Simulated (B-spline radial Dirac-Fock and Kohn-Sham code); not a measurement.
Binding energies of Nb⁵⁺

System: niobium as Nb⁵⁺, configuration [Ar] 3d10 4s2 4p6, inside a Watson sphere of charge -5 and radius 2.2 Å (a model of the Madelung potential; inside it an electron's potential energy is raised by 32.7 eV); nuclear rms radius 4.324 fm (A = 93).

Calculated with a radial finite-basis atomic code, using Dirac-Fock (average of configuration) total-energy differences with a finite nucleus, the Breit interaction including its frequency dependence, and self-energy and vacuum-polarisation corrections. The model has no electron correlation. Energies are counted from the vacuum level.

All terms are in eV, carry their sign (relaxation lowers the binding energy) and add up to the binding energy; ⟨r⟩ is the mean radius of the orbital in the initial state.

```tsv
subshell	−ε (Koopmans)	relaxation	Breit	self-energy	vacuum polarisation	binding energy	⟨r⟩ (bohr)
K	19132.1	-53.43	-33.60	-18.83	2.15	19028.4	0.036
L1	2777.4	-25.38	-2.79	-2.15	0.23	2747.3	0.157
L2	2542.4	-28.22	-4.78	0.21	-0.01	2509.6	0.135
L3	2446.0	-27.51	-3.16	0.01	-0.02	2415.3	0.139
M1	521.7	-7.06	-0.33	-0.39	0.04	514.0	0.440
M2	431.7	-7.27	-0.62	0.04	0.00	423.9	0.436
M3	415.5	-7.01	-0.35	0.01	0.00	408.1	0.446
M4	257.2	-7.89	-0.11	0.04	0.00	249.2	0.429
M5	254.2	-7.78	0.00	0.03	0.00	246.4	0.433
N1	100.8	-0.80	-0.04	-0.06	0.01	99.90	1.130
N2	71.36	-0.76	-0.08	0.01	0.00	70.54	1.219
N3	68.89	-0.72	-0.04	0.00	0.00	68.14	1.242
```

For the deepest level, K (1s), the Breit terms make up -0.177 % of the binding energy, QED -0.088 % and orbital relaxation -0.281 %.
